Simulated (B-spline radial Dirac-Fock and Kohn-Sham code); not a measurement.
## EELS cross sections of the Sg O2 edge

System: the Sg atom, [Rn] 5f14 6d4 7s2 (predicted ground configuration). Calculated with a radial atomic solver, using the first Born approximation with generalised oscillator strengths from a Dirac-Hartree-Slater potential (longitudinal and transverse terms; continuum final states only, so no white lines or fine structure). The edge is taken at 499.1 eV (orbital energy of the model).

The run's input, task.json:

```json
{"items": [{
  "Z": 106,
  "q": 0,
  "cfg": [[1, 0, 2], [2, 0, 2], [2, 1, 6], [3, 0, 2], [3, 1, 6], [3, 2, 10], [4, 0, 2], [4, 1, 6], [4, 2, 10], [4, 3, 14], [5, 0, 2], [5, 1, 6], [5, 2, 10], [5, 3, 14], [6, 0, 2], [6, 1, 6], [6, 2, 4], [7, 0, 2]],
  "A": 269,
  "rrms": 5.9666,
  "do": "eels",
  "beams": [[60, 20], [60, 100], [80, 50], [100, 5], [100, 100], [120, 5], [120, 10], [200, 5], [200, 10], [200, 20], [300, 5], [300, 10], [300, 50], [300, 100]]
}]}
```

Launch: `python xray2_run.py task.json out`

Edge shape dσ/dE in barn per eV:

```csv
E − edge (eV),"100 kV, 5 mrad","100 kV, 100 mrad","120 kV, 5 mrad"
1,1.81,11.4,1.89
3,1.85,11.8,1.92
6,1.86,12.3,1.94
10,1.85,13.1,1.93
15,1.81,14.1,1.89
20,1.75,14.5,1.83
30,1.58,14.2,1.66
40,1.42,13.6,1.49
50,1.27,13.1,1.34
65,1.09,12.7,1.15
80,0.940,12.8,0.995
100,0.783,13.0,0.832
125,0.627,12.2,0.669
150,0.507,10.7,0.543
200,0.341,7.72,0.369
250,0.239,5.73,0.260
300,0.173,4.44,0.190
```

For the first setting the maximum lies 6 eV above the edge. The intensity 300 eV above the edge is 9.3 % of the maximum.
